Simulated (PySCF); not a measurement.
# Correlation energy of In (indium, neutral)

[Kr] 4d10 5s1 5p2, high-spin 4P determinant (an excited configuration). Computed with PySCF 2.14 in Sapporo-DKH3-DZP-2012 (7s6p4d1f, 52 functions), with the spin-free X2C one-electron Hamiltonian (Gaussian nucleus). Frozen: [Ar] 3d10; 21 electrons correlated.

| level | correlation energy (mhartree) |
| --- | --- |
| CCSD | -474.50 |
| (T) | -4.98 |
| CCSD(T) | -479.48 |

Diagnostics: T1 = 0.0059, D1 = 0.0294, largest double amplitude 0.059.

Cost of the coupled-cluster step: roughly 9 core-seconds, for 21 correlated electrons.
